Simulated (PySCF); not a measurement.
Some computed properties have been withheld. Give your best values.

Species: C2H9FSi2.
Numbering: `[CH3:1][SiH2:2][Si@H:3]([CH3:4])[F:5]` (hydrogens: H6, H7, H8 on C1; H9, H10 on Si2; H11 on Si3; H12, H13, H14 on C4)

Conformer (atom-mapped SMILES and torsion angles): `[CH3:1][SiH2:2][Si@H:3]([CH3:4])[F:5]`: C1–Si2–Si3–C4 -145°.

```json
{"property": "point group of the GFN2-xTB geometry", "level": "GFN2-xTB", "value": "?"}
{"property": "rotational constants A, B, C of the GFN2-xTB geometry", "level": "GFN2-xTB", "value": "?"}
{"property": "dipole moment", "level": "PBE0/def2-SVPD", "value": "?"}
{"property": "HOMO energy", "level": "PBE0/def2-SVPD", "value": "?"}
{"property": "LUMO energy", "level": "PBE0/def2-SVPD", "value": "?"}
{"property": "lowest singlet excitation", "level": "TDDFT PBE0/def2-SVPD", "value": "6.28 eV (197 nm, f = 0.021)"}
{"property": "strongest line among the 6 lowest singlet transitions", "level": "TDDFT PBE0/def2-SVPD", "value": "S6 at 7.75 eV (160 nm, f = 0.094)"}
{"property": "lowest triplet excitation (Tamm–Dancoff)", "level": "TDA PBE0/def2-SVPD", "value": "5.44 eV"}
{"property": "static isotropic polarisability", "level": "PBE0/def2-SVPD", "value": "?"}
{"property": "electronic spatial extent ⟨r²⟩ about the centre of nuclear charge", "level": "PBE0/def2-SVPD", "value": "934 bohr²"}
{"property": "13C chemical shifts (computed TMS as zero) by class", "level": "GIAO PBE0/pcSseg-1", "value": "3.0 (C4), -10.2 (C1) ppm"}
{"property": "1H chemical shifts (computed TMS as zero) by class", "level": "GIAO PBE0/pcSseg-1", "value": "5.74 (H11), 4.08 (H9), 3.69 (H10), 0.46 (H12/H13/H14), 0.22 (H6/H7/H8) ppm"}
{"property": "isotropic shieldings of nuclei other than C and H, by class", "level": "GIAO PBE0/pcSseg-1", "value": "?"}
```

Gas-phase values; electronic properties from PySCF, density fitting. Geometry: GFN2-xTB, one conformer, isolated molecule. NMR classes are plain means over equivalent atoms (diastereotopic ones count apart unless rotation or inversion swaps them), as if these changed places fast; in this geometry the members of some classes differ.

(1) What is the static isotropic polarisability?

(2) What are the isotropic shieldings of nuclei other than C and H, by class?

(3) Give the rotational constants A, B, C of the GFN2-xTB geometry.

(4) The dipole moment?

(5) The point group of the GFN2-xTB geometry?

(6) Give the LUMO energy.

(7) The HOMO energy?

## Answers

(1) 80.6 au.

(2) 401 (F5), 315 (Si3), 431 (Si2) ppm.

(3) 4.773, 1.591, 1.392 GHz.

(4) 1.91 D.

(5) C1.

(6) -0.54 eV.

(7) -8.12 eV.

The rotational constants make it an asymmetric top with κ = (2B − A − C)/(A − C) = -0.88, nearer the prolate limit (−1). The polarisability is 11.94 Å³ as a volume (1 au = 0.148185 Å³), or 1.39 au for each of the 58 electrons. In wavenumbers S1 is 50600 cm⁻¹ (1 eV = 8065.54 cm⁻¹).

Wall times with 14 atoms in the input: PBE0/pcSseg-1 NMR shielding, 14 s; TDDFT PBE0/def2-SVPD, 18 s. They ran on one thread of Intel Xeon Platinum 8488C. The times give a sense of scale, and aren't a controlled comparison. The hosts were shared with other jobs.
